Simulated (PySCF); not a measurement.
Magnetic shielding above rings: a mixed set.

Probes without a nucleus sit at each ring's centroid and 1 Å off its mean plane on both sides; NICS is minus the shielding there, NICSzz its component along the normal. Level: GIAO PBE0/pcSseg-1 (PySCF, non-relativistic, gas phase) on the GFN2-xTB geometries, one conformer each. Atom numbers follow the mapped SMILES.

Task: Order these rings by mean NICS(1)zz, lowest (most negative) first (ppm).
A. ring C5–C6–C7–C8–C9–N10 in `[CH3:1][NH:2][SiH2:3][CH2:4][c:5]1[cH:6][cH:7][cH:8][cH:9][n:10]1`
B. ring C5–C6–C7–C8–C9–N10 in `[CH3:1][NH:2][CH2:3][SiH2:4][c:5]1[cH:6][cH:7][cH:8][cH:9][n:10]1`
C. ring C2–C3–C4–C5–C9 in `[O:1]=[C:2]1[CH:3]=[CH:4][C@H:5]([CH:6]([Cl:7])[Cl:8])[CH2:9]1`
D. ring C7–C8–C9 in `[CH3:1]/[C:2](=[C:3](/[SiH3:4])[CH2:5][F:6])[CH:7]1[CH2:8][CH2:9]1`
E. ring Si3–C4–C5–C6 in `[CH2:1]=[CH:2][Si@@H:3]1[CH2:4][CH2:5][C@@H:6]1[C@@H:7]([CH3:8])[F:9]`

Result: B (-28.1), A (-27.0), D (-24.4), C (-5.7), E (5.0).

```csv
SMILES,ring,NICS(0),NICS(1),NICS(1)zz,HOMA,rms pucker (Å),ring atoms with four or more neighbours
CNC[SiH2]c1ccccn1,6-membered ring with N; formal bonds all aromatic,-6.6,-11.1,-28.1,1.00,0.00,0
CN[SiH2]Cc1ccccn1,6-membered ring with N; formal bonds all aromatic,-6.9,-10.8,-27.0,0.99,0.00,0
C/C(=C(/[SiH3])CF)C1CC1,3-membered carbocycle; formal bonds all single,-43.3,-8.5,-24.4,–,0.00,3
O=C1C=C[C@H](C(Cl)Cl)C1,"5-membered carbocycle; formal bonds 1 double, 4 single",0.8,-3.7,-5.7,–,0.02,2
C=C[Si@@H]1CC[C@@H]1[C@@H](C)F,4-membered ring with Si; formal bonds all single,1.3,-0.1,5.0,–,0.03,4
```

NICS(0) gives another order. The isotropic NICS(1) gives the same order. HOMA uses Krygowski's 1993 parameters; it is left out where a ring has a four-coordinate atom, a triple bond, no multiple bond or a kind of bond without parameters. NICS(1) and NICS(1)zz are means over the two faces.

Time and hardware: 5 timed runs behind this (PBE0/pcSseg-1 NMR shielding; inputs of 15 to 22 atoms) took 26 s to 2.1 min of wall time each (median 1.8 min), on one thread of Arm Neoverse N1 or Arm Neoverse V2. The hosts were shared with other jobs.
